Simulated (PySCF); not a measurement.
Predicted spectroscopic data

[PySCF: GIAO PBE0/pcSseg-1 shieldings; J: B3LYP/pcJ-1 (spin–dipole term left out of most H,H and C,H couplings); GFN2-xTB structure; isolated molecule; single conformer; one averaged value for each set of equivalent atoms; no relativistic terms]

Referencing at the same level of theory: TMS for ¹H, ¹³C. Multiplet labels drop J under 1 Hz and among equivalent protons, and merge close values. Unscaled 3J(H,H) run several per cent high. Splittings of carbon signals by F and P are missing where no couplings were computed. Where no couplings were computed, multiplicities follow the n + 1 count of equivalent neighbours, and m marks all less simple cases (inequivalent or close neighbours, rings, F or P nearby). Shifts are as computed. Against solution values, carbons near 30 ppm lie about +3 ppm off and those near 130 ppm about +5 ppm. Of 1211 compounds with measured shifts, 218 miss one by over three times the rms of a fit or turn the order of signals round; such compounds aren't used in these exercises. Across acyclic CH2–CH2 and CH–CH2 bonds, 3J(H,H) assumes equally populated rotamers.

Compound 1 (C$_{6}$H$_{8}$O). ¹H NMR (400 MHz, computed): δ 7.28 (m, 1H), 6.46 (m, 1H), 2.44 (s, 3H), 2.18 (s, 3H). ¹³C{¹H} NMR (computed): δ 151.7 (C), 144.1 (CH), 121.9 (C), 119.8 (CH), 13.9 (CH3), 11.9 (CH3). Structure: 2,3-dimethylfuran (SMILES Cc1ccoc1C).

Compound 2 (C$_{5}$HF$_{3}$N$_{2}$O). ¹H NMR (400 MHz, computed): δ 5.95 (s, 1H). ¹³C{¹H} NMR (computed): δ 145.0, 129.1, 116.5, 115.3, 106.0. Structure: `FC(O/C(=C/C#N)C#N)(F)F`.

Compound 3 (C$_{6}$H$_{8}$O). ¹H NMR (400 MHz, computed): δ 2.62 (t, J = 7.4 Hz, 2H), 2.43 (td, J = 7.4, 3.9 Hz, 2H), 2.18 (s, 3H), 1.37 (t, J = 3.9 Hz, 1H). ¹³C{¹H} NMR (computed): δ 210.6 (C), 88.6 (C), 75.4 (CH), 46.7 (CH2), 31.9 (CH3), 15.2 (CH2). Structure: SMILES C(CC#C)C(C)=O.

Compound 4 (C$_{6}$H$_{9}$FO$_{2}$). ¹H NMR (400 MHz, computed): δ 6.02 (m, 1H), 5.97 (m, 1H), 5.69 (m, 1H), 4.70 (m, 1H), 3.83 (m, 1H), 3.79 (m, 1H), 3.75 (m, 1H), 3.58 (m, 1H), 3.57 (m, 1H). ¹³C{¹H} NMR (computed): δ 144.7 (CH), 126.5 (CH2), 113.0 (C), 75.0 (CH2), 68.8 (CH2), 64.8 (CH2). Structure: `O1C[C@@](C=C)(F)OCC1`.

Compound 5 (C$_{7}$H$_{9}$NSi). ¹H NMR (400 MHz, computed): δ 4.97 (m, 1H), 2.91 (m, 1H), 2.09 (m, 2H), 1.99 (m, 2H), 1.85 (m, 2H), 1.32 (t, 1H). ¹³C{¹H} NMR (computed): δ 129.1, 82.2, 74.6, 22.5, 17.8, 6.9. Structure: SMILES [C@H]1(C#N)C[Si@@H](CC#C)C1.

Wall-clock times: PBE0/pcSseg-1 NMR shielding (5 runs, 12 to 18 atoms), 15 to 81 s each; B3LYP/pcJ-1 indirect spin-spin coupling (15 atoms), 40 s. They ran on one thread of Intel Xeon Platinum 8488C or Intel Xeon at 2.7 GHz (where recorded). The times give a sense of scale, and aren't a controlled comparison. Some hosts were shared with other jobs.
